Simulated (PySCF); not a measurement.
Species: C₄H₈OSi₂.
Z-matrix (Å and degrees, GFN2-xTB geometry), rows numbered from 1:
```
C 
C   1  1.3287
Si  2  1.8934  1  122.00
C   3  1.8729  2  107.63  1   167.67
C   4  1.3296  3  125.63  2     4.56
O   5  1.3391  4  127.20  3    -0.28
Si  6  1.6356  5  133.08  4     6.16
H   1  1.0804  2  122.45  3   179.87
H   1  1.0803  2  122.16  3    -0.16
H   3  1.4705  2  109.94  1    47.89
H   3  1.4723  2  109.70  1   -73.01
H   4  1.0796  3  118.27  2  -175.37
H   5  1.0883  4  121.90  3  -179.82
H   7  1.4654  2  111.14  1    79.17
H   7  1.4599  2  113.70  1   -50.04
```

Probes without a nucleus sit at each ring's centroid and 1 Å off its mean plane on both sides; NICS is minus the shielding there, NICSzz its component along the normal. Level: GIAO PBE0/pcSseg-1 (PySCF, non-relativistic, gas phase) on the GFN2-xTB geometry, one conformer.

Ring bond lengths (Å), with Mayer bond orders in brackets: C2–Si3 1.893 (0.84), Si3–C4 1.873 (0.90), C4–C5 1.330 (1.84), C5–O6 1.339 (1.01), O6–Si7 1.636 (0.89), Si7–C2 1.884 (0.85).

Problem. Give the NICS values of each ring in ppm.

Solution. 
| ring | type | NICS(0) | NICS(1), two faces | NICS(1)zz, two faces | rms pucker (Å) | centre to ring atoms, mean (Å) |
| --- | --- | --- | --- | --- | --- | --- |
| C2–Si3–C4–C5–O6–Si7 | 6-membered ring with O and 2 Si; formal bonds 1 double, 5 single | 0.9 | -0.1 / -0.3 | 3.3 / 3.1 | 0.07 | 1.64 |

Problem. What can be read from them?

Solution. 
- C2–Si3–C4–C5–O6–Si7: mean NICS(1)zz 3.2 ppm, deshielded. Si3, Si7 have four or more neighbours; no verdict on aromaticity is drawn.

Problem. What are the shieldings of the ring atoms and their hydrogens in the same run (means over atoms taken as equivalent)?

Solution. 
| atoms | environment | σ isotropic (ppm) |
| --- | --- | --- |
| C2 | fully substituted alkene carbon | 41.8 |
| Si3 | SiH2 silicon | 419.3 |
| C4 | alkene CH carbon | 93.6 |
| C5 | vinylic carbon bearing oxygen | 23.0 |
| O6 | silyl ether oxygen | 222.4 |
| Si7 | oxygen-bound silicon | 383.2 |
| H10 (×2) | Si–H hydrogen | 26.90 |
| H12 | vinylic hydrogen | 27.24 |
| H13 | vinylic hydrogen | 24.51 |
| H14 (×2) | Si–H hydrogen | 26.39 |

The PBE0/pcSseg-1 NMR shielding run behind this (15 atoms in its input) took 15 s on one thread of AMD EPYC 9R45, with a peak memory of 0.79 GiB. The host was shared, so the time is rough.
